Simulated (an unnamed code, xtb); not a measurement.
## Two structures of C2H8NSc

Structure a is a triplet given by its coordinates and structure b is a triplet given by its coordinates. Both are isolated molecules in the gas phase, relaxed with PBE0-D4/def2-SVP.

a (Å):

```yaml
atoms:
  - { symbol: C, position_ang: [1.6772, -0.8386, 0.9469] }
  - { symbol: C, position_ang: [-2.7004, 0.1285, 0.2239] }
  - { symbol: N, position_ang: [-0.0964, 1.9412, 1.1427] }
  - { symbol: Sc, position_ang: [-0.4350, 0.0664, 0.6872] }
  - { symbol: H, position_ang: [2.2479, -0.2324, 0.2288] }
  - { symbol: H, position_ang: [1.6499, -1.9118, 0.7186] }
  - { symbol: H, position_ang: [1.8717, -0.6000, 2.0024] }
  - { symbol: H, position_ang: [-3.0922, 0.5060, 1.1792] }
  - { symbol: H, position_ang: [-3.0487, -0.8760, -0.0481] }
  - { symbol: H, position_ang: [-2.7191, 0.8581, -0.5984] }
  - { symbol: H, position_ang: [0.7993, 2.3426, 1.4132] }
  - { symbol: H, position_ang: [-0.7845, 2.6915, 1.1524] }
```

Close contacts (Å): C1–Sc4 2.31, C2–Sc4 2.31, N3–Sc4 1.96, C1–H5 1.10, C1–H6 1.10, C1–H7 1.10, C2–H8 1.10, C2–H9 1.10, C2–H10 1.10, N3–H11 1.02, N3–H12 1.02, Sc4–H5 2.74, Sc4–H6 2.87, Sc4–H7 2.74, Sc4–H8 2.74, Sc4–H9 2.87, Sc4–H10 2.74, Sc4–H11 2.69.

b (Å):

```xyz
12

C    -0.6750    1.8241   -0.7452
C    -1.0470   -1.9854   -0.9539
N     1.5247   -0.3047    1.5247
Sc   -0.1993   -0.2074   -0.0274
H     0.2016    2.4880   -0.8757
H    -1.3724    2.3465   -0.0601
H    -1.1811    1.7716   -1.7287
H     1.1436   -0.4129    2.4704
H     2.1758   -1.0789    1.3740
H     2.0789    0.5555    1.5245
H    -1.7685   -1.9444   -1.7931
H    -0.8813   -3.0521   -0.7095
```

Close contacts (Å): C1–Sc4 2.21, C2–Sc4 2.18, N3–Sc4 2.32, C1–H5 1.11, C1–H6 1.11, C1–H7 1.11, C2–H11 1.11, C2–H12 1.11, N3–H8 1.03, N3–H9 1.02, N3–H10 1.02, Sc4–H5 2.85, Sc4–H6 2.81, Sc4–H7 2.79, Sc4–H8 2.84, Sc4–H9 2.89, Sc4–H10 2.86.

Question: Estimate which is lower in electronic energy at CCSD(T)/def2-SVP + ΔMP2/def2-TZVPP, and by roughly how much.

Answer: The CCSD(T)/def2-SVP + ΔMP2/def2-TZVPP calculation puts structure b lower, by 0.190 eV.

Level by level:

```tsv
level	geometry	E(b) − E(a) (eV)	departure from the last row (eV)	job, with rough time for the two
PBE0-D4/def2-SVP	PBE0-D4/def2-SVP	−0.047	+0.144	optimisation, 3.6 min
HF/def2-SVP	PBE0-D4/def2-SVP	−0.966	−0.775	part of the CCSD(T) run
MP2/def2-SVP	PBE0-D4/def2-SVP	−0.581	−0.391	part of the CCSD(T) run
CCSD(T)/def2-SVP	PBE0-D4/def2-SVP	−0.356	−0.166	single point
CCSD(T)/def2-SVP + ΔMP2/def2-TZVPP	PBE0-D4/def2-SVP	−0.190		single point, 2.9 min
```

The levels shown agree on the order. The largest departure from CCSD(T)/def2-SVP + ΔMP2/def2-TZVPP is that of HF/def2-SVP, 0.775 eV. Levels run at GFN2-xTB geometries aren't shown. The last row adds to CCSD(T) the change of the MP2 difference between the two basis sets, here +0.166 eV, a large step that makes the value less sure. The triplet state of a needn't be its ground state. The triplet state of b needn't be its ground state.

With thermal terms from frequencies at re-optimised GFN2-xTB minima (ideal gas, soft modes damped towards free rotors, one conformer each, 298.15 K, 1 atm): on the last row, ΔE + ΔZPE = −0.171, ΔH = −0.162, ΔG = −0.194 eV.

The T1 diagnostic of structure a is large, so the coupled-cluster value is less sure. Open shells are spin-unrestricted. The correlated steps freeze 8 core orbitals. Run with the unnamed code, xtb 6.7.1; the last row on 2 threads of Intel(R) Xeon(R) Platinum 8488C (Sapphire Rapids) on a shared host.
